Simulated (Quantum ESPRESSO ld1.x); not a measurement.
Es+, 98 electrons, occupied as [Rn] 5f11 7s1. Method: Dirac Kohn-Sham, relativistic LDA (MacDonald-Vosko exchange, VWN5 correlation), spin-unpolarised, spherical densities, point nucleus; open shells are shared between the two j in proportion to 2j + 1; computed with ld1.x of Quantum ESPRESSO 7.5.

Radial electron density D(r) = 4 pi r^2 rho(r):

```
   r/bohr * D(r) (the largest magnitude, 194, reaches the edge; | marks zero)
   0.0029 |                            *
 0.003403 |                                *
 0.003993 |                                    *
 0.004686 |                                       *
 0.005499 |                                          *
 0.006454 |                                            *
 0.007573 |                                            *
 0.008817 |                                            *
  0.01035 |                                          *
  0.01214 |                                        *
  0.01425 |                                       *
  0.01672 |                                      *
  0.01962 |                                        *
  0.02303 |                                           *
  0.02681 |                                               *
  0.03146 |                                                    *
  0.03692 |                                                      *
  0.04332 |                                                     *
  0.05084 |                                                 *
  0.05966 |                                             *
  0.07001 |                                            *
   0.0815 |                                               *
  0.09564 |                                                    *
   0.1122 |                                                     *
   0.1317 |                                                *
   0.1546 |                                       *
   0.1814 |                                  *
   0.2129 |                                    *
   0.2478 |                                       *
   0.2908 |                                      *
   0.3413 |                             *
   0.4005 |                    *
     0.47 |              *
   0.5515 |             *
   0.6472 |             *
   0.7534 |           *
   0.8842 |        *
    1.038 |      *
    1.218 |    *
    1.429 |   *
    1.677 | *
    1.968 |*
    2.291 |*
    2.688 *
    3.155 *
    3.702 *
    4.344 *
    5.098 *
    5.983 *
    6.965 *
    8.173 *
    9.592 *
```

D(r) has 4 maxima, at r = 0.00763, 0.0378, 0.107, 0.258 bohr, and minima at 0.0163, 0.0667, 0.187 bohr, inside which lie 2.12, 10.82, 30.34 electrons.

Run time: the calculation behind this took 2.3 s (wall time) on one thread (processor not recorded).
